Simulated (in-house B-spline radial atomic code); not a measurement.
The outermost shell (largest non-relativistic mean radius) with and without relativity; Dirac values are averaged over j. Computed with a radial B-spline atomic code at the basis-set limit: non-relativistic Hartree-Fock and Dirac-Hartree-Fock, averages of the configuration (point nuclei without relativity, finite nuclei with it).

For ions that NIST doesn't list, the configuration is carried over from the isoelectronic series.

```
 ion           configuration  outermost shell  radius non-relativistic (bohr)  radius Dirac (bohr)  radius change (%)  level non-relativistic (eV)  level Dirac (eV)  spin-orbit splitting (eV)
 S3+            [Ne] 3s2 3p1               3p                          1.6747               1.6739          -0.051962                      -46.714           -46.713                    0.12501
Ca3+            [Ne] 3s2 3p5               3p                          1.2128               1.2113           -0.12402                      -67.993           -68.017                    0.44444
Ru3+                [Kr] 4d5               4d                          1.4221               1.4337            0.81431                      -44.656           -44.073                    0.40289
Sn3+           [Kr] 4d10 5s1               5s                          2.2551                2.177            -3.4654                      -37.954           -39.426                          -
La3+       [Kr] 4d10 5s2 5p6               5p                          1.7874               1.7644            -1.2853                      -50.093           -50.526                     2.8276
Gd3+                [Xe] 4f7               5p                           1.579               1.5397            -2.4938                      -56.864            -58.28                     4.7707
Yb3+               [Xe] 4f13               5p                          1.4515               1.4005            -3.5098                      -61.799           -64.203                     7.0112
Au3+           [Xe] 4f14 5d8               5d                          1.4056               1.4241             1.3114                      -48.769           -47.313                     1.8923
Db3+           [Rn] 5f14 6d2               6d                          2.0028               2.0719             3.4544                      -33.825           -31.835                     1.1928
Mt3+       [Rn] 5f14 6d5 7s1               7s                          2.9019               2.3566            -18.791                      -29.689           -37.823                          -
Lv3+  [Rn] 5f14 6d10 7s2 7p1               7p                          2.7392               2.5235            -7.8726                      -30.726           -33.215                     9.7055
Ts3+  [Rn] 5f14 6d10 7s2 7p2               7p                           2.617               2.4158            -7.6884                      -32.758           -35.476                     11.444
```

Run times: 24 timed runs behind this took 0.03 to 2.2 s of wall time each (median 0.43 s), on one thread (processor not recorded).
